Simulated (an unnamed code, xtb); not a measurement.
One start, two levels: [NbO2Cl2]−, start shape: trigonal monopyramidal, Cl at the apex.

```xyz
5

Nb    -0.1599    -0.4401    -0.2903
Cl     0.6710     1.3213     1.5637
Cl    -0.3018     1.5381    -2.1060
O     -1.8254    -0.8975     0.8908
O      1.6161    -1.5219    -0.0584
```
Charge -1, spin multiplicity 1.

With GFN2-xTB (xtb) the first stationary point (minimum) lies 74.0 kcal/mol below the start; the intended bonds are there, in a shape that is tetrahedral; point group C2v.

### Question
What does PBE0-D3(BJ)/def2-TZVPD with def2 ECPs, restricted (unnamed code) give from the same start?

### Answer
The same connectivity: the first stationary point (minimum) lies 135.0 kcal/mol below the start; the intended bonds are there, in a shape that is tetrahedral; point group C2v.
Bonds (Å): Nb1–Cl2 2.390, Nb1–Cl3 2.391, Nb1–O4 1.727, Nb1–O5 1.727; angles (°): Cl2–Nb1–Cl3 110.2, Cl2–Nb1–O4 109.9, Cl2–Nb1–O5 109.9, Cl3–Nb1–O4 109.9, Cl3–Nb1–O5 109.9, O4–Nb1–O5 107.2.  Bonds are judged by distance (1.2 times the sum of covalent radii, 1.32 for bridging hydrogen, 1.5 where pieces are held stiffly; atoms across a flat four-ring of two O, N, S or halogen bridges, and doubly bridged s-block atoms, are not joined).
